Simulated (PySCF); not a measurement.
Species: benzylamine, C7H9N.
SMILES with atom numbers: `[NH2:1][CH2:2][c:3]1[cH:4][cH:5][cH:6][cH:7][cH:8]1` (hydrogens: H9, H10 on N1; H11, H12 on C2; H13 on C4; H14 on C5; H15 on C6; H16 on C7; H17 on C8)

The same species was optimised twice, with GFN2-xTB and with PBE0-D3(BJ)/def2-SVP (PySCF), and the same property calculations (PySCF, gas phase) were run on both structures.

| coordinate | GFN2-xTB | PBE0-D3(BJ)/def2-SVP | change |
| --- | --- | --- | --- |
| C3–C4 (Å) | 1.390 | 1.400 | +0.010 |
| C3–C8 (Å) | 1.390 | 1.400 | +0.010 |
| C4–C5 (Å) | 1.384 | 1.394 | +0.010 |
| C5–C6 (Å) | 1.384 | 1.394 | +0.010 |
| C6–C7 (Å) | 1.385 | 1.394 | +0.009 |
| C7–C8 (Å) | 1.384 | 1.393 | +0.009 |
| N1–C2 (Å) | 1.460 | 1.454 | -0.006 |
| C2–C3 (Å) | 1.510 | 1.512 | +0.002 |
| N1–C2–C3 (°) | 113.1 | 115.1 | +2.0 |
| C4–C3–C8 (°) | 118.8 | 118.3 | -0.5 |
| C3–C8–C7 (°) | 120.6 | 121.0 | +0.4 |
| C3–C4–C5 (°) | 120.6 | 121.0 | +0.4 |
| C2–C3–C4 (°) | 120.5 | 120.9 | +0.4 |
| C2–C3–C8 (°) | 120.5 | 120.8 | +0.3 |
| C5–C6–C7 (°) | 119.7 | 119.6 | -0.1 |
| C6–C7–C8 (°) | 120.1 | 120.0 | -0.1 |
| N1–C2–C3–C4 (°) | -88 | -88 | 0 |

Rotational constants: A = 4618, B = 1497, C = 1238 MHz (GFN2-xTB) against A = 4592, B = 1468, C = 1214 MHz (PBE0-D3(BJ)/def2-SVP). Point groups within 0.08 Å: Cs and Cs.

On the GFN2-xTB structure: HOMO (eV) -6.63 [PBE0/pcSseg-1]; LUMO (eV) -0.25 [PBE0/pcSseg-1]; dipole (D) 1.23 [PBE0/pcSseg-1]; GIAO shielding of N1 (ppm) 205.0 [PBE0/pcSseg-1]; GIAO shielding of C2 (ppm) 132.3 [PBE0/pcSseg-1]; GIAO shielding of C3 (ppm) 33.5 [PBE0/pcSseg-1]; GIAO shielding of C4/C8 (mean) (ppm) 54.5 [PBE0/pcSseg-1]; GIAO shielding of C5/C7 (mean) (ppm) 52.0 [PBE0/pcSseg-1]; GIAO shielding of C6 (ppm) 55.1 [PBE0/pcSseg-1].

Task: What do these properties become on the PBE0-D3(BJ)/def2-SVP structure?

Result: 
| property | level | on GFN2-xTB | on PBE0-D3(BJ)/def2-SVP | change |
| --- | --- | --- | --- | --- |
| HOMO (eV) | PBE0/pcSseg-1 | -6.63 | -6.74 | -0.11 |
| LUMO (eV) | PBE0/pcSseg-1 | -0.25 | -0.31 | -0.06 |
| dipole (D) | PBE0/pcSseg-1 | 1.23 | 1.28 | +0.05 |
| energy, GFN2-xTB geometry as zero (kcal/mol) | PBE0/pcSseg-1 | 0.0 | -0.4 | -0.4 |
| GIAO shielding of N1 (ppm) | PBE0/pcSseg-1 | 205.0 | 207.2 | +2.2 |
| GIAO shielding of C2 (ppm) | PBE0/pcSseg-1 | 132.3 | 132.1 | -0.2 |
| GIAO shielding of C3 (ppm) | PBE0/pcSseg-1 | 33.5 | 31.9 | -1.6 |
| GIAO shielding of C4/C8 (mean) (ppm) | PBE0/pcSseg-1 | 54.5 | 51.3 | -3.2 |
| GIAO shielding of C5/C7 (mean) (ppm) | PBE0/pcSseg-1 | 52.0 | 49.6 | -2.4 |
| GIAO shielding of C6 (ppm) | PBE0/pcSseg-1 | 55.1 | 52.1 | -3.0 |

The heavy atoms differ by 0.022 Å rms after alignment. Among bonds between heavy atoms C3–C4, C3–C8, C4–C5, C5–C6, C6–C7 and C7–C8 change most and about equally (+0.009 to +0.010 Å). Changes are differences of the printed values. Neither structure is proved a minimum here.

Conformer computed: `[NH2:1][CH2:2][c:3]1[cH:4][cH:5][cH:6][cH:7][cH:8]1`: N1–C2–C3–C4 -88°, H–N1–C2–C3 58°, H–N1–C2–C3 -57°.

Wall times with 17 atoms in the input: PBE0/pcSseg-1 NMR shielding (2 runs), 18 to 35 s each; PBE0-D3(BJ)/def2-SVP geometry optimisation, 36 s. They ran on one thread (processor not recorded). The times give a sense of scale, and aren't a controlled comparison.
